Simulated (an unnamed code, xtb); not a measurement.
One start relaxed at several levels (xtb for GFN2-xTB, else the unnamed code in def2-TZVP; the unnamed code runs restricted): C3H6F2, drawn as CC(C)(F)F.

```xyz
11

C      0.1843     1.0801    -0.6743
C     -0.1315    -0.7167     1.0602
F     -1.2499    -0.7784    -1.0339
F      0.9723    -1.1364    -1.0002
C     -0.0591    -0.4081    -0.4335
H      0.2330     1.2799    -1.7657
H     -0.6424     1.6824    -0.2402
H      1.1449     1.3944    -0.2132
H      0.8223    -0.4412     1.5588
H     -0.3088    -1.8028     1.2102
H     -0.9650    -0.1532     1.5317
```
Charge 0, spin multiplicity 1.

Bonds are judged by distance (1.2 times the sum of covalent radii, 1.32 for bridging hydrogen, 1.5 where pieces are held stiffly; atoms across a flat four-ring of two O, N, S or halogen bridges, and doubly bridged s-block atoms, are not joined).

| level | first stationary point | lowering from it (kcal/mol) | final structure | point group | C–C bonds (Å) | C–F bonds (Å) | C–H bonds (Å) | lowest mode (cm⁻¹) | rough cost (core-s, shared machine) |
|---|---|---|---|---|---|---|---|---|---|
| GFN2-xTB | minimum | 0.0 | same bonds | C2v | 1.518 | 1.370 | 1.086 to 1.088 | 144 | - |
| PBE0-D3(BJ) | minimum | 0.0 | same bonds | C2v | 1.504 | 1.370 | 1.090 | 205 | 400 |
